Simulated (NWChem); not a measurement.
|  | SMILES | formula | geometry optimised at |
|---|---|---|---|
| A | C#CCNC | C4H7N | PBE-D3(BJ)/def2-SVP |
| B | [V]([F])([CH3])(=[S])[F] | CH3F2SV | PBE0/def2-SVP |
| C | [OH][Ga]([Cl])[Br] | GaHOBrCl | PBE-D3(BJ)/def2-SVP |
| D | O[Si](O)(Cl)Br | SiH2O2BrCl | PBE-D3(BJ)/def2-SVP |

Task: Rank by dipole moment, lowest first, as NWChem gives it at B3LYP/STO-3G. Flexible species stand in one conformer each, which need not be the lowest.

Result: A (1.43 D), B (1.75 D), C (2.06 D), D (3.18 D)
